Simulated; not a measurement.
Reactions of CH6BFOSi, SMILES `CB(F)O[SiH3]`.

Isolated molecules relaxed with PBE0-D4/def2-TZVP; ΔE leaves out vibrations. CBS: MP2 limit from def2 TZ/QZ plus the TZ coupled-cluster correction, frozen cores. DFT in def2-TZVPP. B3LYP here is the variant with VWN-RPA as its local correlation; programs differ in this. Elements past krypton have def2 core potentials. For Sb outer-core shells are correlated without core-valence functions, which leaves a few kJ/mol of doubt a bond. Each species was taken in one conformer, which may not be the lowest.

```tsv
reaction	HF/CBS(def2) (kJ/mol)	B3LYP-D4 (kJ/mol)	ωB97X-V (kJ/mol)
`CB(F)O[SiH3]` + `C[Si](C)(F)S` → `CB(S)O[SiH3]` + `C[Si](C)(F)F`	-11	-15	-12
`CB(F)O[SiH3]` + `[NH2][SbH2]` → `[SiH3][NH][SbH2]` + `CB(O)F`	39	28	28
`CB(F)O[SiH3]` + `BCC(N)F` → `CB(F)C(N)F` + `BCO[SiH3]`	244	227	229
`CB(F)O[SiH3]` + `[SiH3][AlH][SH]` → `[SiH3][AlH][S][SiH3]` + `CB(O)F`	49	25	23
`CB(F)O[SiH3]` + `FCS` → `CSCF` + `FBO[SiH3]`	53	52	52
```

Give the CCSD(T)/CBS values in the same order. (Estimate.)

Computed: -16, 27, 238, 22, 52 kJ/mol.

Largest T1 diagnostic: 0.013, for `[NH2][SbH2]`.

Wall-clock times of runs on species here: CCSD(T)/def2-TZVPP single point (15 runs), 14 s to 3.8 min each. They ran on 2 to 4 threads of various AMD EPYC, Arm Neoverse and Intel Xeon processors (where recorded), plus one NVIDIA H100 GPU for one of the runs. Some shared hosts and GPUs; development build.
